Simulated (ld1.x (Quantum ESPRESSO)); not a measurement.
## Which change was made? (Bk, TM)

ld1.x (Quantum ESPRESSO) 7.5 input, shortened:

```
&input
   title='Bk', zed=97., rel=2, dft='BLYP', iswitch=3,
   config='[Rn] 5f8 6d0 7s0 7p0', rel_dist='average'
 /
 &inputp
   pseudotype=2, tm=.true., lloc=0,
   nlcc=.true., rcore=0.85
 /
4
6P  2  1   6.00   0.00  2.25  2.25  0.0
6D  3  2   0.00   0.00  2.95  2.95  0.0
5F  4  3   8.00   0.00  1.60  1.60  0.0
7S  1  0   0.00   0.00  2.25  2.25  0.0
 &test
   configts(1)='5f8 6p6 6d0 7s0 7p0'
 /
```

Open shells are filled in proportion to 2j + 1 (rel_dist='average').

Cutoffs, loose and tight: the cutoffs (Ry, on a coarse ladder) from which the occupation-weighted sum of valence levels, in a spherical-Bessel basis at the reference potential, stays within 10 and 1 mRy of its value at 400 Ry. They do not see the model core or the augmentation charge, which bear on the density cutoff. Test errors are all-electron minus pseudo excitation energies from the reference, over the configurations 5f9 6p6 6d0 7s2 7p0; 5f9 6p6 6d0 7s1 7p0; 5f9 6p6 6d0 7s0 7p0; 5f7 6p6 6d0 7s0 7p0; 5f9 6p6 6d0 7s1.5 7p0; 5f9 6p6 6d0 7s0 7p2; 5f9 6p6 6d0 7s0 7p1; variants that change the core or the reference have their own tests.

The base gives: outcome: generated; cutoff, loose: 120 Ry; cutoff, tight: 180 Ry; bound ghosts: s (extra level of the local part); largest test error (meV): -793.

Task: After one change the result is: outcome: generated; bound ghosts: none; largest test error (meV): -538 over the solved tests; 1 of 7 tests not solved or not reliable. Which change was it?
A. reference 5f9 6p6 6d0 7s2 7p0
B. local potential all-electron potential smoothed inside 1.60 bohr (lloc = -2)
C. all radii but the core radius scaled by about 0.86 (s 1.92, p 1.92, d 2.52, f 1.38 bohr)

Result: A. The others give: all radii but the core radius scaled by about 0.86 (s 1.92, p 1.92, d 2.52, f 1.38 bohr) → outcome: failed: run_pseudo: Errors in PS-KS equation | local potential all-electron potential smoothed inside 1.60 bohr (lloc = -2) → outcome: generated; cutoff, loose: 120 Ry; cutoff, tight: 180 Ry; bound ghosts: s; largest test error (meV): -72.

Cost: 4 timed runs behind this (1 unconverged or failed) lasted 0.68 to 4.3 s of wall time each, on one thread (processor not recorded).
